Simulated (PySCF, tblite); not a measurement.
Isomers of C5H13ClOSi2. Level: GFN2-xTB in tblite, geometry and Hessian alike; calculated harmonic values, unscaled, isolated species. The method is semi-empirical: single wavenumbers can be off by several per cent or more. Modes of hydrogen on silicon can be 10 to 20 % off. One conformer each.

Electronic energies: PBE0/pcSseg-1 single points on the GFN2-xTB geometries (PySCF, gas phase).

```csv
SMILES,"electronic energy, lowest = 0 (kJ/mol)"
CCO/C(=C\[SiH3])[SiH2]CCl,503.2
CCC[C@@H]1C[SiH2]O[Si@@H]1Cl,23.2
C[C@@H]1CC[Si@](Cl)(O[SiH3])C1,0.0
```

Task: How do GFN2-xTB zero-point energies change the relative energies?

Result: 
```
                        SMILES  ZPE (kJ/mol)  of it from modes above 1550 cm⁻¹  electronic (kJ/mol)  with ZPE, lowest = 0 (kJ/mol)  lowest mode (cm⁻¹)  rings
C[C@@H]1CC[Si@](Cl)(O[SiH3])C1         445.0                             220.2                  0.0                            0.0                  15      1
  CCC[C@@H]1C[SiH2]O[Si@@H]1Cl         448.2                             220.0                 23.2                           26.4                  46      1
     CCO/C(=C\[SiH3])[SiH2]CCl         417.2                             220.0                503.2                          475.5                  31      0
```

The zero-point energies span 31.0 kJ/mol, from `CCO/C(=C\[SiH3])[SiH2]CCl` to `CCC[C@@H]1C[SiH2]O[Si@@H]1Cl`. The order is unchanged.

Task: And how do the electronic energies of GFN2-xTB itself compare?

Result: `C[C@@H]1CC[Si@](Cl)(O[SiH3])C1` 0.0; `CCC[C@@H]1C[SiH2]O[Si@@H]1Cl` 24.5; `CCO/C(=C\[SiH3])[SiH2]CCl` 529.5 kJ/mol, lowest = 0. Against the energies above, taken from the same isomer `C[C@@H]1CC[Si@](Cl)(O[SiH3])C1`, the largest difference is 26.3 kJ/mol.

Wall-clock times with 22 atoms in the input: PBE0/pcSseg-1 NMR shielding in PySCF (3 runs), 66 s to 1.9 min each. They ran on one thread of Arm Neoverse N1 or Arm Neoverse V1. Each time covers all that its run computed. The hosts were shared with other jobs.
